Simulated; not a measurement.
Reactions of AlClH2 (`[AlH2][Cl]`).

Isolated molecules relaxed with PBE0-D4/def2-TZVP; ΔE leaves out vibrations. CBS: MP2 limit from def2 TZ/QZ plus the TZ coupled-cluster correction, frozen cores. This one scheme is used for every species. DFT in def2-TZVPP. B3LYP here is the variant with VWN-RPA as its local correlation; programs differ in this. For Br, Ge outer-core shells are correlated without core-valence functions, which leaves a few kJ/mol of doubt a bond. Scalar relativity is left out up to krypton. Each species was taken in one conformer, which may not be the lowest. Close contacts that the SMILES don't draw, and that count in the energies: H···Al 1.95 Å in `CB[NH][AlH2]`; Al···F 2.00 Å in `FC[S][AlH2]`.

| reaction | B3LYP-D4 (kJ/mol) | B2PLYP (kJ/mol) | PBE-D4 (kJ/mol) | MP2/CBS(def2) (kJ/mol) |
| --- | --- | --- | --- | --- |
| `[AlH2][Cl]` + `BC(F)CN=C` → `C=[N][AlH2]` + `BC(F)CCl` | 90 | 94 | 90 | 100 |
| `[AlH2][Cl]` + `CC(N)N[SiH3]` → `[SiH3][NH][AlH][Cl]` + `CCN` | -154 | -158 | -147 | -160 |
| `[AlH2][Cl]` + `C=[C]([GeH3])Br` → `C=[C]([AlH2])[GeH3]` + `ClBr` | 233 | 243 | 229 | 257 |
| `[AlH2][Cl]` + `OC[SiH2][SiH3]` → `[AlH2][O]C[SiH2][SiH3]` + HCl | 22 | 26 | 29 | 28 |
| `[AlH2][Cl]` + `CBN` → `CB[NH][AlH2]` + HCl | 96 | 97 | 86 | 92 |
| `[AlH2][Cl]` + `CC(C)CC(C)(C)C` → `CC(C)(C)[CH2][AlH][Cl]` + `CCC` | -48 | -49 | -51 | -42 |
| `[AlH2][Cl]` + `FCS` → `FC[S][AlH2]` + HCl | 53 | 52 | 47 | 44 |
| `[AlH2][Cl]` + `C[NH][Al]([Cl])[Cl]` → `C[NH][AlH][Cl]` + `[Cl][AlH][Cl]` | -6 | -7 | -8 | -6 |
| `[AlH2][Cl]` + `C=CC(C)(F)Cl` → `C=[CH][AlH2]` + `CC(F)(Cl)Cl` | 206 | 208 | 196 | 213 |
| `[AlH2][Cl]` + `O[SiH3]` → `[AlH2][O][SiH3]` + HCl | 0 | 2 | 10 | 6 |

Give the CCSD(T)/CBS values in the same order. (Estimate.)

The calculation gave: 99, -156, 243, 27, 90, -41, 44, -6, 210, 4 kJ/mol.

Largest T1 diagnostic: 0.015, for `C=[N][AlH2]`.

Wall times of runs on species here (2 to 26 atoms): PBE-D4/def2-TZVPP single point (28 runs), 0.25 to 13 s each on 2 to 6 threads, plus one NVIDIA H100 GPU for 2 of the runs; PBE0-D4/def2-TZVP vibrational analysis (19 runs), 1.5 s to 4.2 min each on 2 to 4 threads. They ran on various AMD EPYC, Arm Neoverse and Intel Xeon processors (where recorded). Some hosts and some GPUs were shared, and the program was a development build.
